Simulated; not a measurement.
One start relaxed at several levels (unnamed code in def2-TZVP with def2 ECPs; the program runs unrestricted): HfF3, multiplicity 2.

```xyz
4

Hf    -0.0137     0.1934     0.1008
F      1.7643    -0.2778    -0.1620
F     -0.8324    -0.4882     1.4838
F     -0.9182     0.5726    -1.4227
```
Charge 0, spin multiplicity 2.

Bonds are judged by distance (1.2 times the sum of covalent radii, 1.32 for bridging hydrogen, 1.5 where pieces are held stiffly; atoms across a flat four-ring of two O, N, S or halogen bridges, and doubly bridged s-block atoms, are not joined).

The multiplicity alone is fixed; the levels may sit in different spatial states.

```csv
level,first stationary point,lowering from it (kcal/mol),final structure,point group,F–Hf bonds (Å),lowest mode (cm⁻¹),"rough cost (core-s, shared machine)"
PBE,minimum,0.0,"same bonds, trigonal planar",D3h,1.914,59,90
r2SCAN,minimum,0.0,"same bonds, trigonal planar",D3h,1.906,63,200
B3LYP (VWN5),minimum,0.0,"same bonds, trigonal planar",D3h,1.913,68,100
PBE0,minimum,0.0,"same bonds, trigonal planar",D3h,1.901,61,100
```

No other multiplicity that converged ends lower. At the end point <S²> = 0.75. Spin–orbit coupling is left out, which matters for heavy atoms.
